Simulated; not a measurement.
Values are calculated unless marked as measured or tabulated.
All-electron atom: P II in [Ne] 3p2 4p2 (not the ground configuration). Code: a radial shooting solver on a logarithmic mesh with Libxc functionals. Model: scalar-relativistic Kohn-Sham, SCAN, spin-polarised, spherical densities, finite nucleus; open shells are filled with parallel spins first; meta-GGA in the generalised Kohn-Sham scheme; Fermi nuclear charge, rms radius 3.1889 fm.

Local quantities along the radius. ELF = 1/(1 + alpha^2) is the electron localisation function; alpha = (tau - tau_W)/tau_unif compares the Pauli kinetic energy density with that of the uniform gas (summed over spins); r v_xc is r times the local exchange-correlation potential of spin up (hartree bohr, multiplicative part alone); 4 pi r^2 rho is in e/bohr. tau is taken from the large components.

r (bohr)    ELF    alpha    r v_xc  4 pi r^2 rho
0.005699  1.000  0.01054   -0.1121        0.7730
0.007421  1.000  0.01122   -0.1349         1.241
0.00974   1.000  0.01227   -0.1645         1.988
0.01268   1.000  0.01379   -0.2001         3.076
0.01665   1.000  0.01618   -0.2447         4.692
0.02168   1.000  0.01987   -0.2961         6.825
0.02823   0.999  0.02602   -0.3551         9.492
0.03705   0.999  0.03747   -0.4222         12.55
0.04824   0.996  0.05949   -0.4904         15.26
0.06332   0.988   0.1101   -0.5621         16.92
0.08245   0.948   0.2339   -0.6470         16.68
0.1082    0.749   0.5793   -0.7942         14.55
0.1409    0.357    1.341   -0.7339         11.96
0.1835    0.223    1.866   -0.6139         10.95
0.2409    0.414    1.190   -0.4141         12.60
0.3136    0.725   0.6166   -0.9373         15.23
0.4117    0.850   0.4200    -1.005         15.56
0.5361    0.855   0.4111    -1.045         12.05
0.7036    0.685   0.6782     1.912         6.595
0.9162    0.183    2.110   -0.5908         2.823
1.193     0.171    2.205   -0.6995         1.600
1.566     0.542   0.9190    -1.099         1.473
2.039     0.433    1.144    -1.388         1.048
2.676     0.046    4.562   -0.5999        0.5119
3.485     0.127    2.621   -0.6878        0.4870
4.574     0.645   0.7426   -0.9724        0.5874
5.957     0.645   0.7419   -0.7544        0.3504
7.756     0.292    1.557    0.1847       0.08589
10.18     0.020    7.076   -0.1984      0.006740
13.26     0.000    68.62  -0.05865     0.0001714

On this mesh the ELF has minima near r = 0.18, 1.0, 3.0 bohr, which separate the shells, and maxima near 0.47 (0.86), 1.8 (0.57), 5.2 (0.69).

Self-consistent cycle (total energy in hartree, residual of the potential): 1: -339.824828, 2e+00; 2: -339.960996, 1e+00; 3: -340.039012, 4e-01; 4: -340.041768, 2e-01; 5: -340.042632, 5e-02; 6: -340.042652, 2e-02; 7: -340.042583, 5e-03; 8: -340.042610, 1e-03; 9: -340.042614, 5e-04; 10: -340.042614, 4e-04; 11: -340.042613, 3e-04; 12: -340.042613, 6e-05; 13: -340.042613, 5e-05; 14: -340.042613, 4e-05; 15: -340.042613, 2e-05; 16: -340.042613, 1e-05; 17: -340.042613, 1e-05; 18: -340.042613, 4e-06; 19: -340.042613, 4e-06; 20: -340.042613, 7e-07.

The calculation behind this took 0.16 s on one thread (processor not recorded).
